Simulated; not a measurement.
Reaction (ligand exchange at the Si–O bond): `O[SiH](F)CF` + NH₃ → `N[SiH](F)CF` + H₂O

Gas-phase electronic energies from the program, PBE0-D4/def2-TZVP geometries. CCSD(T)/CBS adds triple-zeta CCSD(T) − MP2 to the extrapolated MP2 energy (def2 sets, frozen cores). This one scheme is used for every species. DFT in def2-TZVPP. HSE06 is defined as in plane-wave codes. One conformer a species, not always the lowest.

`O[SiH](F)CF`:

```xyz
9

O     1.296   -0.727    1.074
Si    0.754    0.388    0.022
F     0.626    1.818    0.717
C    -0.962   -0.107   -0.582
F    -1.679   -0.618    0.504
H     0.654   -1.106    1.679
H     1.742    0.508   -1.068
H    -0.906   -0.889   -1.347
H    -1.525    0.734   -0.998
```

NH₃:

Cartesian coordinates in Å:
```
N -0.118 -0.065 -0.248
H 0.279 0.866 -0.254
H -0.790 -0.096 0.509
H 0.629 -0.705 -0.007
```

`N[SiH](F)CF`:

Z-matrix (Å, degrees):
```
Si
F 1 1.605
C 1 1.885 2 107.5
N 1 1.691 2 114.6 3 -118.4
H 1 1.481 2 105.3 3 120.2
F 3 1.397 1 109.5 2 -84.0
H 3 1.095 1 112.3 2 35.9
H 3 1.095 1 111.0 2 157.0
H 4 1.006 1 122.9 2 -71.7
H 4 1.007 1 120.0 2 81.9
```

H₂O:

```xyz
3

O    -0.033    0.208   -0.327
H     0.748   -0.242    0.001
H    -0.714    0.034    0.326
```

| level | ΔE (kJ/mol) | difference from CCSD(T)/CBS |
| --- | --- | --- |
| PBE-D4 | 38.7 | -1.5 |
| r2SCANh-D4 | 43.4 | 3.2 |
| r2SCAN0-D4 | 42.7 | 2.5 |
| HSE06-D4 | 38.7 | -1.5 |
| BHLYP-D4 | 43.3 | 3.1 |
| PBE-QIDH | 41.0 | 0.8 |
| r2SCAN0 | 43.2 | 3.0 |
| HF/def2-SVP | 40.5 | 0.3 |
| HF/def2-QZVPP | 48.9 | 8.7 |
| MP2/def2-QZVPP | 40.5 | 0.3 |
| CCSD(T)/CBS | 40.2 | 0 |

Largest T1 diagnostic among the species: 0.012.

Leaving LDA and LC-ωPBE aside and taking each functional with its dispersion term where it has one, the values, not all of them listed here, spread over 9.3 kJ/mol, from revPBE-D4 to B97M-V. LDA lies −3.2 kJ/mol from PBE without D4. In def2-TZVPP, CCSD(T) changes the Hartree–Fock value by −6.0 kJ/mol (the triples alone add −0.5 kJ/mol) and MP2 changes it by −6.9 kJ/mol.

CCSD(T)/CBS has its own doubt, a few kJ/mol and more with outer-core shells, so smaller differences from it don't rank the levels.

Wall-clock times of runs on species here (3 to 10 atoms): PBE0-D4/def2-TZVPP single point (4 runs), 0.2 to 2.5 s each; BHLYP-D4/def2-TZVPP single point (4 runs), 0.25 to 3 s each; LC-wPBE/def2-TZVPP single point (3 runs), 0.75 to 2.7 s each; B97M-V/def2-TZVPP single point (4 runs), 0.55 to 9 s each; PBE0-D4/def2-TZVP relaxation (4 runs), 0.8 to 30 s each; PBE0-D4/def2-TZVP vibrational analysis (4 runs), 0.8 s to 2.3 min each. They ran on 2 to 4 threads of various AMD EPYC and Intel Xeon processors (where recorded). Some hosts were shared, and the program was a development build.
